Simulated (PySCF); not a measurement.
**C3H10BN: full NMR table**

```yaml
Formula: C3H10BN
SMILES: BNC(C)C
InChI: InChI=1S/C3H10BN/c1-3(2)5-4/h3,5H,4H2,1-2H3
Point_group_of_the_computed_structure: Cs
Carbon_signals: 2
Proton_signals: 4
```

Numbering as in the mapped SMILES `[BH2:1][NH:2][CH:3]([CH3:4])[CH3:5]`. Hydrogens are named by the atom that carries them.

PySCF 2.14 calculation with PBE0-D3(BJ)/def2-SVP structure, shielding tensors at PBE0/pcSseg-1 (GIAO) and couplings computed with B3LYP/pcJ-1 (spin–dipole term only in couplings to heteroatoms); single conformer, no relativistic terms, gas phase, fast rotation and ring inversion assumed for equivalent nuclei.

Scale: $^{1}$H (31.27 ppm) and $^{13}$C (184.41 ppm) against TMS; $^{11}$B (100.73 ppm) against BF3·OEt2; $^{15}$N (265.67 ppm) against NH3 (reference shieldings calculated alike).

| carbon | δC, type | δH (multiplicity, J in Hz) | HMBC from (abs. J ≥ 3 Hz) | span of the C tensor (ppm) |
| --- | --- | --- | --- | --- |
| C3 | 54.3, CH | 3.23 (sept, 7.2) | H(B1), H(C4)/H(C5) | 44 |
| C4/C5 | 27.9, CH3 | 1.15 (d, 7.2) | H(C4)/H(C5) | 46 |

Other nuclei:
```json
{"atoms": "H(B1)", "nucleus": "$^{1}$H", "environment": "hydrogen on a boron bonded to N", "δ (ppm)": "4.66", "σ (ppm)": "26.60"}
{"atoms": "H(N2)", "nucleus": "$^{1}$H", "environment": "hydrogen on a nitrogen bonded to C, B", "δ (ppm)": "4.33", "σ (ppm)": "26.94"}
{"atoms": "B1", "nucleus": "$^{11}$B", "environment": "boron bonded to N, 2 H", "δ (ppm)": "36.1", "σ (ppm)": "64.7"}
{"atoms": "N2", "nucleus": "$^{15}$N", "environment": "nitrogen bonded to C, B, H", "δ (ppm)": "174.2", "σ (ppm)": "91.5"}
```

Selected couplings (Hz, signed; the shortest-range and largest first, 30 at most; isotopes $^{13}$C, $^{1}$H, $^{11}$B, $^{15}$N): $^{1}J$(C3,H(C3)) 141.0, $^{1}J$(B1,H(B1)) 140.9, $^{1}J$(C4,H(C4)) 132.5, $^{1}J$(C3,C4) 38.0, $^{1}J$(B1,N2) -29.6, $^{1}J$(N2,C3) -10.1, $^{2}J$(N2,H(B1)) -2.6, $^{2}J$(B1,C3) 1.4, $^{2}J$(N2,H(C3)) -1.1, $^{3}J$(H(C3),H(C4)) 7.2, $^{3}J$(B1,H(C3)) 4.3, $^{3}J$(N2,H(C4)) -2.8, $^{3}J$(B1,C4) 1.5.

δC 54.3: sp3 CH bonded to N; pulled downfield by the heteroatom. δC 27.9: methyl carbon; a saturated carbon with 1 carbon neighbour and no heteroatom attached. δH 4.33: hydrogen on a nitrogen bonded to C, B; exchangeable; this is the value without hydrogen bonding to other molecules. δH 3.23: hydrogen on an sp3 CH bonded to N; its carbon carries N, an electronegative neighbour. δH 1.15: hydrogen on a methyl carbon. The protons at 3.23 and 1.15 share a coupling of 7.2 Hz (vicinal).

OH/NH shifts are gas-phase values; hydrogen bonding in solution moves them, usually downfield. Hydrogens on boron are broadened and split by $^{11}$B (spin 3/2, 80 %) and 10B (spin 3). Multiplet labels drop couplings under 1 Hz and merge nearly equal ones. Unscaled 3J(H,H) at this level run about 10 % above measured values. Shifts are as computed. Against solution values, carbons near 30 ppm lie about +2 ppm off and those near 130 ppm about +5 ppm. Of 1313 compounds with measured shifts, 239 miss one by over three times the rms of a fit or turn the order of signals round; such compounds aren't used in these exercises. Couplings to exchangeable protons are dropped. Experimental scales use liquid or dissolved standards, which lie at an offset from isolated NH3 (liquid NH3: subtract about 20 ppm). Unscaled 15N shifts of sp2 nitrogen come out 20 to 40 ppm too high even then.

Wall times with 15 atoms in the input: PBE0/pcSseg-1 NMR shielding, 16 s; B3LYP/pcJ-1 indirect spin-spin coupling, 42 s. They ran on one thread of Arm Neoverse V2. This isn't a like-for-like benchmark. The hosts were shared, so the times are rough.
